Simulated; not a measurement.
The numbers below are computed, except where a source is named.
All-electron atom: Th XLII in [Kr] 4d10 4f3.

Code: a radial shooting solver on a logarithmic mesh with Libxc functionals. Model: Dirac Kohn-Sham, BLYP, spin-unpolarised, spherical densities, finite nucleus; open shells fill j = l - 1/2 first; Fermi nuclear charge, rms radius 5.7848 fm.

Energy parts (hartree):
| part | energy |
|---|---|
| total | -25517.7014 |
| kinetic | 31054.3377 |
| electron-nucleus | -62414.0087 |
| Hartree | 6233.0782 |
| exchange-correlation | -391.1086 |

Orbitals (lengths in bohr, moments of r in powers of bohr):
orbital  occ.  eigenvalue (hartree)      <r^2>
1s1/2       2             -4093.052  0.0002787
2s1/2       2             -809.1580   0.004120
2p1/2       2             -782.6628   0.002849
2p3/2       4             -656.4758   0.004016
3s1/2       2             -248.8578    0.02638
3p1/2       2             -236.7919    0.02372
3p3/2       4             -207.5620    0.02967
3d3/2       4             -188.2041    0.02230
3d5/2       6             -182.1967    0.02388
4s1/2       2             -103.3404     0.1124
4p1/2       2             -97.92678     0.1107
4p3/2       4             -89.24392     0.1318
4d3/2       4             -80.63392     0.1257
4d5/2       6             -78.90465     0.1316
4f5/2       3             -68.28339     0.1110
4f7/2       0             -67.77724     0.1133
5s1/2       0             -55.61996     0.3614
5p1/2       0             -53.12004     0.3695
5p3/2       0             -49.80552     0.4231

The highest occupied level is 4f5/2 at -1858.1 eV. The electron density at the nucleus is 5.212e+06 e/bohr^3. The density falls to 0.001 e/bohr^3 at r = 0.98 bohr.

The calculation behind this took 0.11 s of wall time on one thread of Arm Neoverse V2. The host was shared with other jobs, which can slow a run.
